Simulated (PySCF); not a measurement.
Lowest empty level (eV) of eight silicon and germanium compounds: PBE beside PBE0, computed with PySCF for isolated molecules in the bases named; differences from unrounded values. The eight are the first of their class met in an unordered collection, after screening for sound electronic states; none was chosen by its value. Each molecule has one DFT geometry for both levels.

| molecule | basis | PBE0 | PBE | difference |
|---|---|---|---|---|
| F2H5NSi2, SMILES N[SiH2][SiH](F)F | def2-TZVP | -0.79 | ___ | ___ |
| BrFH2O2Si, SMILES O[Si](F)(O)Br | def2-TZVP | 0.00 | ___ | ___ |
| C₄H₅ClSi, SMILES C#C/C=C\[SiH2]Cl | def2-TZVP | -1.77 | -2.65 | -0.88 |
| C₃H₅ClOSi, SMILES Cl[Si@@H]1C=COC1 | def2-TZVP | -0.43 | -1.37 | -0.95 |
| Si(F)2(Br)(NH2) (BrF2H2NSi), SMILES N[Si](F)(F)Br | def2-TZVP | 0.16 | -0.77 | -0.93 |
| Si(H)(F)(vinyl)(OH) (C2H5FOSi), SMILES C=C[SiH](O)F | def2-TZVP | -0.91 | -1.89 | -0.98 |
| C3H10ClNSi, SMILES C[C@@H]([SiH2]Cl)NC | def2-TZVP | 0.52 | ___ | ___ |
| Si(F)(Cl)(OMe)(NH2) (CH₅ClFNOSi), SMILES CO[Si](N)(F)Cl | def2-TZVP | 0.53 | -0.36 | -0.89 |

**Question.** Some entries are withheld; supply them. (An estimate is asked for; the answer gives what the named calculation found.)

**Answer.** 
- C3H10ClNSi, SMILES C[C@@H]([SiH2]Cl)NC, PBE: -0.39
- C3H10ClNSi, SMILES C[C@@H]([SiH2]Cl)NC, difference: -0.90
- F2H5NSi2, SMILES N[SiH2][SiH](F)F, PBE: -1.61
- F2H5NSi2, SMILES N[SiH2][SiH](F)F, difference: -0.82
- BrFH2O2Si, SMILES O[Si](F)(O)Br, PBE: -0.95
- BrFH2O2Si, SMILES O[Si](F)(O)Br, difference: -0.95

PBE lies below PBE0 in 8 and above it in 0 of the eight; the mean signed difference is -0.91 and the largest -0.98 eV.
